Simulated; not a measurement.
The astatine ion At2+, 83 electrons, occupied as [Hg] 6p3. Method: scalar-relativistic Kohn-Sham, LDA (Slater exchange, Perdew-Wang correlation), spin-polarised, spherical densities, finite nucleus; open shells are filled with parallel spins first (spin-orbit coupling, left out, can overturn this in heavy ions); Fermi nuclear charge, rms radius 5.5391 fm; computed with a radial shooting solver on a logarithmic mesh with Libxc functionals.

Radial electron density D(r) = 4 pi r^2 rho(r):

```
   r/bohr * D(r) (the largest magnitude, 160, reaches the edge; | marks zero)
 0.001961 |           *
 0.002658 |                 *
 0.003574 |                       *
 0.004844 |                              *
 0.006512 |                                    *
 0.008826 |                                        *
  0.01187 |                                        *
  0.01608 |                                     *
  0.02162 |                                    *
   0.0293 |                                           *
   0.0394 |                                                     *
  0.05339 |                                                      *
  0.07178 |                                             *
  0.09729 |                                             *
   0.1308 |                                                    *
   0.1773 |                                         *
   0.2383 |                              *
    0.323 |                                   *
   0.4378 |                          *
   0.5886 |             *
   0.7977 |         *
    1.072 |      *
    1.453 |  *
    1.954 | *
    2.648 |*
    3.561 *
    4.826 *
    6.488 *
```

D(r) has 4 maxima, at r = 0.00995, 0.0474, 0.132, 0.334 bohr, and minima at 0.0195, 0.0842, 0.236 bohr, inside which lie 1.86, 10.98, 30.06 electrons.

Timing: the run behind this took 0.18 s on one thread (processor not recorded).
